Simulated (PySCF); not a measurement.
PySCF was given this input:
```python
from pyscf import gto, scf

mol = gto.M(
    atom='''
C     1.313529    0.256226   -0.021927
C     0.025909    0.374083   -0.010223
H     1.837879   -0.703925   -0.002493
H     1.970538    1.113360   -0.052235
C    -1.206401   -0.398851    0.024477
H    -1.008352   -1.478408    0.050837
H    -1.788968   -0.136455    0.908191
H    -1.809314   -0.183320   -0.858262
''',
    basis='sto-3g',
    charge=0,
    spin=1,
    verbose=4,
)

mf = scf.UHF(mol)
mf.kernel()
```

Task: What does this run give for the number of basis functions, Mulliken (on the basis functions themselves) charges in atom order, <S^2>, HOMO energy, total energy, nuclear repulsion energy?

Result: 
```json
{
 "number_of_basis_functions": "20",
 "Mulliken (on the basis functions themselves) charges in atom order": "C1 -0.16, C2 0.02, H3 0.06, H4 0.06, C5 -0.20, H6 0.07, H7 0.07, H8 0.07",
 "<S^2>": "1.064",
 "HOMO energy": "-8.56 eV",
 "total_energy": "-3129.8251 eV",
 "nuclear_repulsion_energy": "64.2729 Eh"
}
```

These values belong to the state on which the SCF converged, which isn't shown to be the lowest.
